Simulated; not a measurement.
Breaking the Ga1–H2 bond in GaH3O2 (SMILES [OH][GaH][OH]) (multiplicity 1 held, fragments rigid). Energies count from the point at 1.547 Å.
Geometry at that point (charge 0, multiplicity 1):
```xyz
6

Ga    -0.2440    -0.1775    -0.1512
H     -1.3542    -1.0163    -0.8271
O      0.0204     1.5378    -0.5766
H      0.7423     1.9403    -0.0819
O      0.9023    -0.7560     1.1056
H      0.7953    -1.6758     1.3651
```

Restricted levels (R-, RO-) in cc, def2 and unpolarised 6-31G sets keep to the state of the molecule at rest. Active spaces are followed from a long bond inwards. Curves can end on different states.

Correlated levels freeze the cores. Filled d and f shells under p-block atoms count as core.

Run with an electronic-structure code. Each number belongs to the level named beside it.

R-PBE/cc-pVTZ gives 106.65 kcal/mol for the energy at R = 4.950 Å.

Question: Where do these levels fall relative to PBE: R-r2SCAN/cc-pVTZ, R-B3LYP/cc-pVTZ, R-wB97X-V/cc-pVTZ, R-MP2/cc-pVTZ, R-CCSD(T)/cc-pVTZ, SC-NEVPT2 on CASSCF(2,2)/cc-pVTZ, FIC-MRCISD+Q on CASSCF(2,2)/cc-pVTZ.

Answer: R-r2SCAN/cc-pVTZ 10.12; R-B3LYP/cc-pVTZ 11.74; R-wB97X-V/cc-pVTZ 42.94; R-MP2/cc-pVTZ 6.54; R-CCSD(T)/cc-pVTZ -31.33; SC-NEVPT2 on CASSCF(2,2)/cc-pVTZ -27.76; FIC-MRCISD+Q on CASSCF(2,2)/cc-pVTZ -22.49 kcal/mol. 4 of 7 lie above PBE; the widest gap is to R-wB97X-V/cc-pVTZ. On a bond stretched this far, coupled cluster on a closed-shell reference breaks down: R-CCSD(T) here falls below both multireference levels, and its value reflects a failure of the method, not the bond's true energy.

Doubts at one or more of the structures used: a restricted determinant that unrestricted orbitals would lower (R-PBE/cc-pVTZ, R-r2SCAN/cc-pVTZ, R-B3LYP/cc-pVTZ, R-wB97X-V/cc-pVTZ, R-MP2/cc-pVTZ, R-CCSD(T)/cc-pVTZ); other coupled-cluster roots lie near (R-CCSD(T)/cc-pVTZ); T1 above 0.05 (R-CCSD(T)/cc-pVTZ).
